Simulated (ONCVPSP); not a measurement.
## Cutoff test, thulium, ONCV

ONCVPSP 4.0.1 input, shortened (lines: element, Z, core and valence counts, functional; n l f; lmax; l rc ep ncon nbas qcut; lloc lpopt rc5 dvloc0; l nproj debl; icmod fcfact rcfact), PBEsol, fully relativistic:

```
  Tm 69.00    9    5  -116133      upf
    1    0    2.00
    2    0    2.00
    2    1    6.00
    3    0    2.00
    3    1    6.00
    3    2   10.00
    4    0    2.00
    4    1    6.00
    4    2   10.00
    4    3   13.00
    5    0    2.00
    5    1    6.00
    6    0    1.75
    6    1    0.25
    3
    0    1.85    0.00    4    8    7.70
    1    2.35    0.00    4    7    7.20
    2    2.30    0.22    4    8    4.40
    3    1.20    0.00    4    8   13.60
    4    5    0.95    3.00
    0    2    2.10
    1    2    2.00
    2    3    2.20
    3    2    3.80
    3    3.75    1.70
```

Open shells are filled in proportion to 2j + 1.

In the d channel the program set the typed energies aside and used 0.050, 2.250, 4.450 Ha (j = l + 1/2; the other j can differ).

For each optimised wave give the share of its norm inside rc, the residual kinetic energy above qcut (Ha) and the cutoffs (Ha) for errors of 10, 1, 0.1 and 0.01 mHa per electron.

```
               wave  norm inside rc  residual KE  10 mHa  1 mHa  0.1 mHa     0.01 mHa
                 5s           0.921      7.8e-08    14.2   18.5     22.1         24.8
                 6s           0.040      4.0e-08    10.0   15.7     20.2         23.7
           5p j=3/2           0.924      1.5e-08     6.1    7.9     13.6         18.2
           6p j=3/2           0.025      4.3e-09     3.6    5.8      7.7         15.4
           5p j=1/2           0.954      1.2e-08     7.6   10.0     11.9         13.8
           6p j=1/2           0.031      4.1e-09     4.5    7.0      9.1         11.5
d projector 1 j=5/2           0.576      4.2e-04     6.7    8.9     17.4         42.1
d projector 2 j=5/2           0.172      4.2e-03     8.5   11.8     28.6         51.7
d projector 3 j=5/2           0.176      1.4e-02     9.9   13.0     33.6         69.2
d projector 1 j=3/2           0.596      5.7e-04     6.9    9.2     24.1         43.2
d projector 2 j=3/2           0.176      5.2e-03     8.8   12.2     31.4         53.2
d projector 3 j=3/2           0.179      1.8e-02    10.2   14.4     36.2         70.5
           4f j=7/2           0.835      1.9e-04    75.2   84.4    167.1  not reached
f projector 2 j=7/2           0.083      3.4e-04    75.6   87.2    137.2        236.4
           4f j=5/2           0.847      1.5e-04    75.2   84.3    110.2  not reached
f projector 2 j=5/2           0.084      3.5e-04    75.8   87.3    145.6        237.0
```

The occupied waves need 84 Ha and 167 Ha for 1 and 0.1 mHa. Note: ghosts flagged at negative energy: s at -94.4 eV; GHOST(+) flagged for p3/2 at 103.2 eV, p1/2 at 116.1 eV, d5/2 at 457.2 eV. A true bound ghost makes a file unfit for plane-wave use. Tests left out (the all-electron energies of this program are off by 10 to 40 meV for near-neutral 4f atoms).

Cost: the ONCVPSP run behind this took 12 s (wall time) on one thread (processor not recorded).
